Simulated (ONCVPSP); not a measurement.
PBE ONCV dataset for plutonium (Pu), scalar-relativistic all-electron reference.

ONCVPSP 4.0.1 was run on this input:

```
# ATOM AND REFERENCE CONFIGURATION
# atsym  z   nc   nv     iexc    psfile
  Pu 94.00   12    6        4      upf
#
#   n    l    f
    1    0    2.00
    2    0    2.00
    2    1    6.00
    3    0    2.00
    3    1    6.00
    3    2   10.00
    4    0    2.00
    4    1    6.00
    4    2   10.00
    4    3   14.00
    5    0    2.00
    5    1    6.00
    5    2   10.00
    5    3    6.00
    6    0    2.00
    6    1    6.00
    7    0    1.00
    7    1    1.00
#
# PSEUDOPOTENTIAL AND OPTIMIZATION
# lmax
    3
#
#   l,   rc,      ep,       ncon, nbas, qcut
    0    2.10    0.00    5   10    5.70
    1    3.10    0.00    5    9    4.50
    2    1.20    0.00    4    8   10.50
    3    1.20    0.00    4    8    8.20
#
# LOCAL POTENTIAL
# lloc, lpopt,  rc(5),   dvloc0
    3    5    1.20    0.00
#
# VANDERBILT-KLEINMAN-BYLANDER PROJECTORs
# l, nproj, debl
    0    2    1.60
    1    2    2.20
    2    2    2.50
    3    0    0.90
#
# MODEL CORE CHARGE
# icmod, fcfact, rcfact
    3    4.00    1.30
#
# LOG DERIVATIVE ANALYSIS
# epsh1, epsh2, depsh
   -5.00    5.00    0.04
#
# OUTPUT GRID
# rlmax, drl
    6.00    0.01
#
# TEST CONFIGURATIONS
# ncnf
    4
# nvcnf
#   n    l    f
    6
    5    2   10.00
    5    3    6.00
    6    0    2.00
    6    1    6.00
    7    0    2.00
    7    1    0.00
#
    6
    5    2   10.00
    5    3    6.00
    6    0    2.00
    6    1    6.00
    7    0    1.00
    7    1    0.00
#
    6
    5    2   10.00
    5    3    6.00
    6    0    2.00
    6    1    6.00
    7    0    0.00
    7    1    0.00
#
    7
    5    2   10.00
    5    3    5.00
    6    0    2.00
    6    1    6.00
    7    0    1.00
    7    1    0.00
    6    2    1.00
#
```

Command:

```bash
oncvpsp.x < Pu.dat > Pu.out
```

The program printed (shortened: citation, most of the input echo, consistency checks and plot data are left out):

```
ONCVPSP  (Optimized Norm-Conservinng Vanderbilt PSeudopotential)
scalar-relativistic version 4.0.1

#   n    l    f        energy (Ha)
    1    0    2.00    -4.4985561E+03
    2    0    2.00    -8.4805304E+02
    2    1    6.00    -6.9844415E+02
    3    0    2.00    -2.1559720E+02
    3    1    6.00    -1.7431626E+02
    3    2   10.00    -1.3986079E+02
    4    0    2.00    -5.5626586E+01
    4    1    6.00    -4.2164404E+01
    4    2   10.00    -2.9079665E+01
    4    3   14.00    -1.5359194E+01
    5    0    2.00    -1.2451877E+01
    5    1    6.00    -8.2495707E+00
    5    2   10.00    -3.9492306E+00
    5    3    6.00    -1.2787947E-01
    6    0    2.00    -1.8585959E+00
    6    1    6.00    -8.7973570E-01
    7    0    1.00    -1.7615041E-01
    7    1    1.00    -6.1405023E-02

Reference configufation results
  iterations    36
  all-electron total energy (Ha)   -2.95709389D+04

Begin loop to  construct optimized pseudo wave functions
and semi-local pseudopoentials for all angular momenta

Calculating optimized projector #   1

 for l=   0

    Fraction of norm inside rc  0.925247
    Optimizing pswf for qcut=   5.69 a_B^-1,  ecut=  16.22 Ha
    Residual kinetic energy error=  4.03D-05 Ha

    Energy error per electron        Cutoff
         Ha          eV             Ha
         0.01000     0.27211       10.32
         0.00100     0.02721       12.97
         0.00010     0.00272       15.24
         0.00001     0.00027       44.49

Calculating optimized projector #   2

 for l=   0

    Fraction of norm inside rc  0.053586
    Optimizing pswf for qcut=   5.69 a_B^-1,  ecut=  16.22 Ha
    Residual kinetic energy error=  1.40D-05 Ha

    Energy error per electron        Cutoff
         Ha          eV             Ha
         0.01000     0.27211        8.18
         0.00100     0.02721       11.68
         0.00010     0.00272       14.22
         0.00001     0.00027       17.52

Calculating optimized projector #   1

 for l=   1

    Fraction of norm inside rc  0.970238
    Optimizing pswf for qcut=   4.51 a_B^-1,  ecut=  10.15 Ha
    Residual kinetic energy error=  6.75D-07 Ha

    Energy error per electron        Cutoff
         Ha          eV             Ha
         0.01000     0.27211        3.96
         0.00100     0.02721        5.19
         0.00010     0.00272        6.28
         0.00001     0.00027        7.16

Calculating optimized projector #   2

 for l=   1

    Fraction of norm inside rc  0.052667
    Optimizing pswf for qcut=   4.51 a_B^-1,  ecut=  10.15 Ha
    Residual kinetic energy error=  6.62D-07 Ha

    Energy error per electron        Cutoff
         Ha          eV             Ha
         0.01000     0.27211        2.51
         0.00100     0.02721        3.90
         0.00010     0.00272        5.02
         0.00001     0.00027        6.05

WARNING wellstate: negative energy specified for n= 6 l=  2
WARNING scattering state with energy  0.25000000
WARNING will be used for the first projector

   Wellstate for l =  2  n =  6
     eigenvalue =   0.2500
     asymptotic potential =   0.7500
     half-point radius =  2.4566

Calculating optimized projector #   1

 for l=   2

    Fraction of norm inside rc  0.888353
    Optimizing pswf for qcut=  10.52 a_B^-1,  ecut=  55.28 Ha
    Residual kinetic energy error=  3.42D-05 Ha

    Energy error per electron        Cutoff
         Ha          eV             Ha
         0.01000     0.27211       39.01
         0.00100     0.02721       46.37
         0.00010     0.00272       52.66
         0.00001     0.00027       74.05

Calculating optimized projector #   2

 for l=   2

    Fraction of norm inside rc  0.064778
    Optimizing pswf for qcut=  10.52 a_B^-1,  ecut=  55.28 Ha
    Residual kinetic energy error=  1.23D-05 Ha

    Energy error per electron        Cutoff
         Ha          eV             Ha
         0.01000     0.27211       34.31
         0.00100     0.02721       43.11
         0.00010     0.00272       50.20
         0.00001     0.00027       56.54

Calculating optimized projector #   1

 for l=   3

    Fraction of norm inside rc  0.464540
    Optimizing pswf for qcut=   8.22 a_B^-1,  ecut=  33.76 Ha
    Residual kinetic energy error=  5.31D-02 Ha

    Energy error per electron        Cutoff
         Ha          eV             Ha
         0.01000     0.27211       71.82
         0.00100     0.02721      176.57
         0.00010     0.00272      202.03
         0.00001     0.00027      299.98

Construct Vanderbilt / Kleinmman-Bylander projectors

B matrix Hermiticity error, ll=   0
   1   2    1.7014E-04

  Orthonormal projector coefficients  1.4692E+01  5.2083E+00

B matrix Hermiticity error, ll=   1
   1   2    3.9476E-05

  Orthonormal projector coefficients  1.0625E+01  5.6775E-01

B matrix Hermiticity error, ll=   2
   1   2    1.2366E-03

  Orthonormal projector coefficients  5.8517E+01 -1.1313E+01

Model core correction analysis
  based on d2Exc/dn_idn_j

d2excae - all-electron derivatives

   -2.535575D-02   -1.380410D-02   -8.238008D-03   -3.955756D-03
   -6.866418D-04   -2.249397D-04
   -1.380416D-02   -1.438479D-02   -1.513121D-02   -1.212610D-02
   -3.111603D-03   -9.857330D-04
   -8.237906D-03   -1.513103D-02   -2.210437D-02   -1.749299D-02
   -1.505864D-03   -6.777974D-04
   -3.955710D-03   -1.212586D-02   -1.749293D-02   -1.973908D-02
   -3.693607D-03   -8.162583D-04
   -6.866422D-04   -3.111109D-03   -1.505392D-03   -3.692247D-03
   -2.568320D-02   -1.701553D-02
   -2.249400D-04   -9.849688D-04   -6.777468D-04   -8.156428D-04
   -1.699778D-02   -2.553171D-02

d2excps - pseudofunction derivatives with no core correction

   -3.775780D-02   -1.761642D-02   -1.216350D-02   -7.323930D-03
   -1.071078D-03   -4.267079D-04
   -1.761663D-02   -1.667522D-02   -1.711407D-02   -1.390993D-02
   -3.256717D-03   -1.069418D-03
   -1.216351D-02   -1.711388D-02   -2.175157D-02   -1.744989D-02
   -1.438277D-03   -6.386032D-04
   -7.323981D-03   -1.390976D-02   -1.744990D-02   -1.812700D-02
   -3.797527D-03   -7.549585D-04
   -1.071090D-03   -3.256220D-03   -1.437797D-03   -3.796162D-03
   -2.570830D-02   -1.702085D-02
   -4.267139D-04   -1.068654D-03   -6.385520D-04   -7.543397D-04
   -1.700311D-02   -2.552801D-02

rms 2nd derivative error    2.682584E-03

rmatch, rhocmatch    0.7064   40.2068

Teter function model core charge with specified parameters

d2excps - pseudofunction derivatives with core correction

   -2.832185D-02   -1.531811D-02   -1.115457D-02   -6.633475D-03
   -9.518251D-04   -3.796821D-04
   -1.531818D-02   -1.600043D-02   -1.686821D-02   -1.375497D-02
   -3.223729D-03   -1.058321D-03
   -1.115453D-02   -1.686803D-02   -2.166751D-02   -1.739666D-02
   -1.425078D-03   -6.343665D-04
   -6.633485D-03   -1.375479D-02   -1.739667D-02   -1.809108D-02
   -3.789313D-03   -7.521533D-04
   -9.518304D-04   -3.223232D-03   -1.424596D-03   -3.787948D-03
   -2.570638D-02   -1.702023D-02
   -3.796852D-04   -1.057558D-03   -6.343144D-04   -7.515343D-04
   -1.700249D-02   -2.552780D-02

rms 2nd derivative error    1.311071E-03

Pseudoatom total energy -266.402337

Diagnostic tests using Vanderbilt-Kleinman-Bylander pseudopotentials
  1 or more projectors used as specified by nproj input data

   l    rcore       rmatch      e in        delta e   norm test  slope test

   0   2.1110115   2.1751064  -1.8585959  -0.0000004   1.0001454   1.0001422
   0   2.1110115   2.1751064  -0.1761504   0.0000021   1.0000362   1.0000326

   1   3.1142921   3.2088488  -0.8797357   0.0000000   1.0000860   1.0000828
   1   3.1142921   3.2088488  -0.0614050   0.0000004   1.0000140   1.0000123

   2   1.2030410   1.2395679  -3.9492306  -0.0000514   1.0005410   1.0005722
   2   1.2030410   1.2395679   0.2500000   0.0001107   1.0006967   1.0006967

   3   1.2030410   1.2395679  -0.1278795   0.0000511   1.0000226   0.9999259

 Testing for bound ghosts
   n   l    E NL Schr. Eq   E Basis Diag.   E Cutoff

   1   0       -1.858596       -1.852604    100.84
   2   0       -0.176148       -0.139455    100.84

   2   1       -0.879736       -0.871227     41.02
   3   1       -0.061405       -0.043573     41.02

   3   2       -3.949282       -3.946163    239.27

 Testing for highly-localized positive-energy ghosts
       l    <radius>/rc     E Basis Diag.   E Cutoff

       0        0.289433        1.783092    100.84  WARNING - GHOST(+)

       1        0.283711        0.726294     41.02  WARNING - GHOST(+)

Test configuration 0

   n   l     f        eae           eps        diff
   1   0  2.0000-4498.55606246
   2   0  2.0000 -848.05303751
   2   1  6.0000 -698.44414929
   3   0  2.0000 -215.59720266
   3   1  6.0000 -174.31626496
   3   2 10.0000 -139.86079309
   4   0  2.0000  -55.62658553
   4   1  6.0000  -42.16440426
   4   2 10.0000  -29.07966539
   4   3 14.0000  -15.35919413
   5   0  2.0000  -12.45187712
   5   1  6.0000   -8.24957072
   5   2 10.0000   -3.94923057   -3.94928192   -5.14D-05
   5   3  6.0000   -0.12787947   -0.12782836    5.11D-05
   6   0  2.0000   -1.85859585   -1.85859623   -3.76D-07
   6   1  6.0000   -0.87973570   -0.87973566    4.44D-08
   7   0  1.0000   -0.17615041   -0.17614832    2.09D-06
   7   1  1.0000   -0.06140502   -0.06140463    3.94D-07

    Total energies and differences
      AE_ref= -2.95709389D+04  AE_tst= -2.95709389D+04  dif=  0.00D+00
      PS_ref= -2.66402337D+02  PS_tst= -2.66402337D+02  dif=  1.88D-12
      PSP excitation error= -1.88D-12

Test configuration 1

   n   l     f        eae           eps        diff
   1   0  2.0000-4498.50086023
   2   0  2.0000 -847.99848020
   2   1  6.0000 -698.38958404
   3   0  2.0000 -215.54320970
   3   1  6.0000 -174.26227361
   3   2 10.0000 -139.80677946
   4   0  2.0000  -55.57243803
   4   1  6.0000  -42.11024041
   4   2 10.0000  -29.02550677
   4   3 14.0000  -15.30510162
   5   0  2.0000  -12.39759996
   5   1  6.0000   -8.19513492
   5   2 10.0000   -3.89444682   -3.89451053   -6.37D-05
   5   3  6.0000   -0.07247926   -0.07242437    5.49D-05
   6   0  2.0000   -1.80126021   -1.80130590   -4.57D-05
   6   1  6.0000   -0.82249646   -0.82278197   -2.86D-04
   7   0  2.0000   -0.14156597   -0.14156732   -1.35D-06

    Total energies and differences
      AE_ref= -2.95709389D+04  AE_tst= -2.95710494D+04  dif= -1.10D-01
      PS_ref= -2.66402337D+02  PS_tst= -2.66512852D+02  dif= -1.11D-01
      PSP excitation error=  6.41D-05

Test configuration 2

   n   l     f        eae           eps        diff
   1   0  2.0000-4498.72665127
   2   0  2.0000 -848.22317942
   2   1  6.0000 -698.61432638
   3   0  2.0000 -215.76691141
   3   1  6.0000 -174.48597504
   3   2 10.0000 -140.03051550
   4   0  2.0000  -55.79629313
   4   1  6.0000  -42.33411822
   4   2 10.0000  -29.24937385
   4   3 14.0000  -15.52886359
   5   0  2.0000  -12.62154630
   5   1  6.0000   -8.41932795
   5   2 10.0000   -4.11916589   -4.11948013   -3.14D-04
   5   3  6.0000   -0.29809172   -0.29816829   -7.66D-05
   6   0  2.0000   -2.02932228   -2.02938733   -6.50D-05
   6   1  6.0000   -1.05081741   -1.05081028    7.13D-06
   7   0  1.0000   -0.32805186   -0.32803430    1.76D-05

    Total energies and differences
      AE_ref= -2.95709389D+04  AE_tst= -2.95708168D+04  dif=  1.22D-01
      PS_ref= -2.66402337D+02  PS_tst= -2.66280110D+02  dif=  1.22D-01
      PSP excitation error= -9.13D-05

Test configuration 3

   n   l     f        eae           eps        diff
   1   0  2.0000-4498.98992567
   2   0  2.0000 -848.48494172
   2   1  6.0000 -698.87613484
   3   0  2.0000 -216.02736549
   3   1  6.0000 -174.74642569
   3   2 10.0000 -140.29101199
   4   0  2.0000  -56.05690746
   4   1  6.0000  -42.59475092
   4   2 10.0000  -29.50998567
   4   3 14.0000  -15.78934071
   5   0  2.0000  -12.88213240
   5   1  6.0000   -8.68016265
   5   2 10.0000   -4.38052676   -4.38105729   -5.31D-04
   5   3  6.0000   -0.55909004   -0.55927075   -1.81D-04
   6   0  2.0000   -2.29366291   -2.29371759   -5.47D-05
   6   1  6.0000   -1.31333919   -1.31296160    3.78D-04

    Total energies and differences
      AE_ref= -2.95709389D+04  AE_tst= -2.95703861D+04  dif=  5.53D-01
      PS_ref= -2.66402337D+02  PS_tst= -2.65849144D+02  dif=  5.53D-01
      PSP excitation error= -3.60D-04

Test configuration 4

   n   l     f        eae           eps        diff
   1   0  2.0000-4498.88368200
   2   0  2.0000 -848.38770329
   2   1  6.0000 -698.77829541
   3   0  2.0000 -215.94192129
   3   1  6.0000 -174.66097999
   3   2 10.0000 -140.20495628
   4   0  2.0000  -55.96995937
   4   1  6.0000  -42.50744936
   4   2 10.0000  -29.42268966
   4   3 14.0000  -15.70327942
   5   0  2.0000  -12.79313168
   5   1  6.0000   -8.58755367
   5   2 10.0000   -4.27964390   -4.27368979    5.95D-03
   5   3  5.0000   -0.41880684   -0.41568971    3.12D-03
   6   0  2.0000   -2.14163057   -2.14083338    7.97D-04
   6   1  6.0000   -1.13744374   -1.14032317   -2.88D-03
   7   0  1.0000   -0.35259732   -0.35267285   -7.55D-05
   6   2  1.0000   -0.29000331   -0.28987924    1.24D-04

    Total energies and differences
      AE_ref= -2.95709389D+04  AE_tst= -2.95707277D+04  dif=  2.11D-01
      PS_ref= -2.66402337D+02  PS_tst= -2.66193972D+02  dif=  2.08D-01
      PSP excitation error=  2.85D-03
```

The run took about 5.2 s on one core of a shared server CPU.
